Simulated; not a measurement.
Computed with an electronic-structure code on PBE0-D4/def2-TZVP structures; ΔE is electronic, products minus reactants. CCSD(T)/CBS adds triple-zeta CCSD(T) − MP2 to the extrapolated MP2 energy (def2 sets, frozen cores). This one scheme is used for every species. Functionals use def2-TZVPP. B3LYP here is the variant with VWN-RPA as its local correlation; programs differ in this. For Ge outer-core shells are correlated without core-valence functions, which leaves a few kJ/mol of doubt a bond. Scalar relativity is left out up to krypton. One conformer a species, not always the lowest.

`F/C=[CH]\[GeH2][F]` + `C[SiH3]` → `[F][GeH2][CH2][SiH3]` + `C=CF`  (formal exchange of groups at a Ge–C bond)

```json
{"level": "PBE-D4", "ΔE (kJ/mol)": "1.8", "difference from CCSD(T)/CBS": "4.1"}
{"level": "r2SCAN-D4", "ΔE (kJ/mol)": "2.5", "difference from CCSD(T)/CBS": "4.8"}
{"level": "PBE0-D4", "ΔE (kJ/mol)": "1.0", "difference from CCSD(T)/CBS": "3.3"}
{"level": "B3LYP-D4", "ΔE (kJ/mol)": "1.9", "difference from CCSD(T)/CBS": "4.2"}
{"level": "ωB97X-V", "ΔE (kJ/mol)": "1.8", "difference from CCSD(T)/CBS": "4.1"}
{"level": "ωB97M-V", "ΔE (kJ/mol)": "1.1", "difference from CCSD(T)/CBS": "3.4"}
{"level": "B2PLYP", "ΔE (kJ/mol)": "3.3", "difference from CCSD(T)/CBS": "5.6"}
{"level": "PBE", "ΔE (kJ/mol)": "3.5", "difference from CCSD(T)/CBS": "5.8"}
{"level": "r2SCAN", "ΔE (kJ/mol)": "3.0", "difference from CCSD(T)/CBS": "5.3"}
{"level": "PBE0", "ΔE (kJ/mol)": "2.5", "difference from CCSD(T)/CBS": "4.8"}
{"level": "B3LYP", "ΔE (kJ/mol)": "4.6", "difference from CCSD(T)/CBS": "6.9"}
{"level": "HF/def2-TZVPP", "ΔE (kJ/mol)": "3.7", "difference from CCSD(T)/CBS": "6.0"}
{"level": "MP2/def2-TZVPP", "ΔE (kJ/mol)": "1.1", "difference from CCSD(T)/CBS": "3.4"}
{"level": "SCS-MP2/def2-TZVPP", "ΔE (kJ/mol)": "1.9", "difference from CCSD(T)/CBS": "4.2"}
{"level": "CCSD/def2-TZVPP", "ΔE (kJ/mol)": "0.8", "difference from CCSD(T)/CBS": "3.1"}
{"level": "CCSD(T)/def2-TZVPP", "ΔE (kJ/mol)": "0.8", "difference from CCSD(T)/CBS": "3.1"}
{"level": "HF/def2-QZVPP", "ΔE (kJ/mol)": "3.2", "difference from CCSD(T)/CBS": "5.5"}
{"level": "MP2/def2-QZVPP", "ΔE (kJ/mol)": "-0.8", "difference from CCSD(T)/CBS": "1.5"}
{"level": "SCS-MP2/def2-QZVPP", "ΔE (kJ/mol)": "0.2", "difference from CCSD(T)/CBS": "2.5"}
{"level": "HF/CBS(def2)", "ΔE (kJ/mol)": "3.2", "difference from CCSD(T)/CBS": "5.5"}
{"level": "MP2/CBS(def2)", "ΔE (kJ/mol)": "-1.9", "difference from CCSD(T)/CBS": "0.4"}
{"level": "CCSD/CBS(def2)", "ΔE (kJ/mol)": "-2.2", "difference from CCSD(T)/CBS": "0.1"}
{"level": "CCSD(T)/CBS", "ΔE (kJ/mol)": "-2.3", "difference from CCSD(T)/CBS": "0"}
```

Largest T1 diagnostic among the species: 0.012.

CCSD(T)/CBS has its own doubt, a few kJ/mol and more with outer-core shells, so smaller differences from it don't rank the levels.

Wall-clock times of runs on species here (6 to 11 atoms): PBE-D4/def2-TZVPP single point (4 runs), 0.75 to 2.4 s each; B3LYP-D4/def2-TZVPP single point (4 runs), 0.9 to 4.5 s each; B97M-V/def2-TZVPP single point (2 runs), 2.5 to 3.7 s each; wB97M-V/def2-TZVPP single point (4 runs), 2.7 to 11 s each; PBE0-D4/def2-TZVP relaxation (4 runs), 2.9 s to 3.6 min each; CCSD(T)/def2-TZVPP single point (4 runs), 3.9 s to 3 min each. They ran on 2 to 4 threads of various Arm Neoverse and Intel Xeon processors (where recorded). Some hosts were shared, and the program was a development build.
